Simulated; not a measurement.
The numbers below are computed, except where a source is named.
Th3+, 87 electrons, occupied as [Rn] 5f1 (the NIST ground configuration).

Level of theory: non-relativistic Kohn-Sham, LDA (Slater exchange, Perdew-Wang correlation), spin-unpolarised, spherical densities, point nucleus; relativity is left out, which matters for an element this heavy (a radial shooting solver on a logarithmic mesh with Libxc functionals).

Energy parts (Ry):
part                        energy
total                  -48705.3842
kinetic                 48691.5735
electron-nucleus      -115437.9237
Hartree                 18859.7746
exchange-correlation     -818.8087

Orbitals (lengths in bohr, moments of r in powers of bohr):
orbital  occ.  eigenvalue (Ry)      <r>       <r^4>
1s          2        -7050.106  0.01681   3.588e-07
2s          2        -1217.907  0.07042  0.00005637
2p          6        -1177.647  0.05939  0.00003497
3s          2        -305.3353   0.1757    0.001829
3p          6        -285.6885   0.1667    0.001590
3d         10        -248.8728   0.1446    0.001020
4s          2        -76.81354   0.3770     0.03625
4p          6        -67.83596   0.3768     0.03751
4d         10        -51.09566   0.3742     0.03969
4f         14        -27.97637   0.3638     0.04287
5s          2        -17.77738   0.7861      0.6673
5p          6        -14.37475   0.8226      0.8223
5d         10         -8.47923   0.9251       1.423
5f          1         -2.09182    1.402       10.63
6s          2         -4.04167    1.735       15.88
6p          6         -3.07784    1.931       24.98

The highest occupied level is 5f at -28.461 eV. The density falls to 0.001 e/bohr^3 at r = 3.72 bohr. The electron density at the nucleus is 5.251e+05 e/bohr^3. Virial ratio -V/T = 2.00028. For comparison, the ionisation energy in NIST's Atomic Spectra Database is 28.65 eV (measured). In exact Kohn-Sham theory the highest level is minus the ionisation energy, but local and semilocal functionals leave it too shallow, through self-interaction and a potential that decays too fast; potentials with the right tail come closer.

Beside tabulated values, note that spin-unpolarised runs miss the spin-polarisation part of the exchange energy of open shells.

Cost: the run behind this needed 0.18 s on one thread (processor not recorded).
